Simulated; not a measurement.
Results of a calculation; reference values are marked as such.
All-electron atom: neutral americium in [Rn] 5f7 7s1 7p1 (not the ground configuration).

Level of theory: scalar-relativistic Kohn-Sham, BLYP, spin-polarised, spherical densities, finite nucleus; open shells are filled with parallel spins first (spin-orbit coupling, left out, can overturn this in heavy ions); Fermi nuclear charge, rms radius 5.9048 fm (a radial shooting solver on a logarithmic mesh with Libxc functionals).

Energy parts (eV):
total: -826342.37
kinetic: 983938.68
electron-nucleus: -2102873.23
Hartree: 306243.70
exchange-correlation: -13651.52

Orbitals (lengths in bohr, moments of r in powers of bohr; r(90%) holds 90 % of the orbital's charge):
[
 {"orbital": "1s up", "occ.": "1", "eigenvalue (eV)": "-125410.3", "<r>": "0.01301", "r(90%)": "0.0242"},
 {"orbital": "1s down", "occ.": "1", "eigenvalue (eV)": "-125410.3", "<r>": "0.01301", "r(90%)": "0.0242"},
 {"orbital": "2s up", "occ.": "1", "eigenvalue (eV)": "-23742.77", "<r>": "0.05460", "r(90%)": "0.0854"},
 {"orbital": "2s down", "occ.": "1", "eigenvalue (eV)": "-23742.75", "<r>": "0.05460", "r(90%)": "0.0854"},
 {"orbital": "2p up", "occ.": "3", "eigenvalue (eV)": "-19512.28", "<r>": "0.05131", "r(90%)": "0.0840"},
 {"orbital": "2p down", "occ.": "3", "eigenvalue (eV)": "-19512.25", "<r>": "0.05131", "r(90%)": "0.0840"},
 {"orbital": "3s up", "occ.": "1", "eigenvalue (eV)": "-6056.661", "<r>": "0.1409", "r(90%)": "0.207"},
 {"orbital": "3s down", "occ.": "1", "eigenvalue (eV)": "-6055.940", "<r>": "0.1409", "r(90%)": "0.207"},
 {"orbital": "3p up", "occ.": "3", "eigenvalue (eV)": "-4890.813", "<r>": "0.1459", "r(90%)": "0.218"},
 {"orbital": "3p down", "occ.": "3", "eigenvalue (eV)": "-4890.057", "<r>": "0.1459", "r(90%)": "0.218"},
 {"orbital": "3d up", "occ.": "5", "eigenvalue (eV)": "-3925.145", "<r>": "0.1329", "r(90%)": "0.206"},
 {"orbital": "3d down", "occ.": "5", "eigenvalue (eV)": "-3924.553", "<r>": "0.1329", "r(90%)": "0.206"},
 {"orbital": "4s up", "occ.": "1", "eigenvalue (eV)": "-1571.340", "<r>": "0.3041", "r(90%)": "0.435"},
 {"orbital": "4s down", "occ.": "1", "eigenvalue (eV)": "-1570.862", "<r>": "0.3041", "r(90%)": "0.435"},
 {"orbital": "4p up", "occ.": "3", "eigenvalue (eV)": "-1190.767", "<r>": "0.3288", "r(90%)": "0.474"},
 {"orbital": "4p down", "occ.": "3", "eigenvalue (eV)": "-1190.367", "<r>": "0.3289", "r(90%)": "0.474"},
 {"orbital": "4d up", "occ.": "5", "eigenvalue (eV)": "-823.8883", "<r>": "0.3406", "r(90%)": "0.503"},
 {"orbital": "4d down", "occ.": "5", "eigenvalue (eV)": "-823.4472", "<r>": "0.3406", "r(90%)": "0.503"},
 {"orbital": "4f up", "occ.": "7", "eigenvalue (eV)": "-441.4159", "<r>": "0.3339", "r(90%)": "0.515"},
 {"orbital": "4f down", "occ.": "7", "eigenvalue (eV)": "-440.7180", "<r>": "0.3338", "r(90%)": "0.515"},
 {"orbital": "5s up", "occ.": "1", "eigenvalue (eV)": "-353.9574", "<r>": "0.6270", "r(90%)": "0.884"},
 {"orbital": "5s down", "occ.": "1", "eigenvalue (eV)": "-351.6407", "<r>": "0.6254", "r(90%)": "0.881"},
 {"orbital": "5p up", "occ.": "3", "eigenvalue (eV)": "-234.6141", "<r>": "0.7076", "r(90%)": "1.01"},
 {"orbital": "5p down", "occ.": "3", "eigenvalue (eV)": "-231.5920", "<r>": "0.7053", "r(90%)": "1.00"},
 {"orbital": "5d up", "occ.": "5", "eigenvalue (eV)": "-113.3181", "<r>": "0.8258", "r(90%)": "1.20"},
 {"orbital": "5d down", "occ.": "5", "eigenvalue (eV)": "-109.6508", "<r>": "0.8231", "r(90%)": "1.20"},
 {"orbital": "5f up", "occ.": "7", "eigenvalue (eV)": "-4.8519", "<r>": "1.335", "r(90%)": "2.19"},
 {"orbital": "5f down", "occ.": "0", "eigenvalue (eV)": "-1.3088", "<r>": "1.443", "r(90%)": "2.45"},
 {"orbital": "6s up", "occ.": "1", "eigenvalue (eV)": "-53.0843", "<r>": "1.382", "r(90%)": "1.97"},
 {"orbital": "6s down", "occ.": "1", "eigenvalue (eV)": "-49.5141", "<r>": "1.396", "r(90%)": "1.99"},
 {"orbital": "6p up", "occ.": "3", "eigenvalue (eV)": "-24.9716", "<r>": "1.734", "r(90%)": "2.52"},
 {"orbital": "6p down", "occ.": "3", "eigenvalue (eV)": "-22.2886", "<r>": "1.770", "r(90%)": "2.58"},
 {"orbital": "7s up", "occ.": "1", "eigenvalue (eV)": "-5.0632", "<r>": "3.894", "r(90%)": "5.71"},
 {"orbital": "7p up", "occ.": "1", "eigenvalue (eV)": "-1.6854", "<r>": "5.810", "r(90%)": "8.69"}
]

The highest occupied level is 7p up at -1.685 eV. Summed over all electrons, <r^2> = 113.2 bohr^2, which gives a Langevin (diamagnetic) susceptibility term of -89.7 x 10^-6 cm^3/mol.

The calculation behind this took 0.53 s on one thread (processor not recorded).
